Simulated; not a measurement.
Reaction (formal exchange of groups at the Si–C bond): `C[SiH](Cl)S[SiH2]Cl` + ethylene → `C=C[SiH](Cl)S[SiH2]Cl` + CH₄

Calculated with an electronic-structure code (gas phase, PBE0-D4/def2-TZVP geometries, no zero-point term in ΔE). CCSD(T)/CBS is the MP2 limit (def2-TZVPP, def2-QZVPP) plus CCSD(T) − MP2 in def2-TZVPP, frozen cores. This one scheme is used for every species. Functionals use def2-TZVPP. One conformer a species, not always the lowest.

| level | ΔE (kJ/mol) |
| --- | --- |
| PBE-D4 | -11.6 |
| ωB97M-V | -8.0 |
| HF/def2-TZVPP | 0.4 |
| CCSD(T)/def2-TZVPP | -8.9 |

Task: What does CCSD(T)/CBS give? (Best estimate.)

Result: The calculation gave: -8.5 kJ/mol. The listed levels differ from it by -3.1, 0.5, 8.9, -0.4 kJ/mol.

Largest T1 diagnostic among the species: 0.011.

The D4 term adds −8.3 kJ/mol with B3LYP and −5.1 kJ/mol with PBE0; it sums over pairs of atoms, weighted by their polarisabilities, and B3LYP, whose exchange is more repulsive, gets the larger term. In def2-TZVPP, CCSD(T) changes the Hartree–Fock value by −9.3 kJ/mol (the triples alone add −2.6 kJ/mol) and MP2 changes it by −12.7 kJ/mol.

B3LYP here is the variant with VWN-RPA as its local correlation; programs differ in this.

CCSD(T)/CBS has its own doubt, a few kJ/mol and more with outer-core shells, so smaller differences from it don't rank the levels.

Wall times of runs on species here (5 to 13 atoms): PBE0-D4/def2-TZVPP single point (4 runs), 0.25 to 2 s each on 2 threads, plus one NVIDIA H100 GPU for 2 of the runs; PBE0-D4/def2-TZVP relaxation (4 runs), 0.85 to 27 s each on 2 threads, plus one NVIDIA H100 GPU for 2 of the runs. The processor was AMD EPYC 7R13 (where recorded). Some hosts and some GPUs were shared with other jobs. The program was a development build.
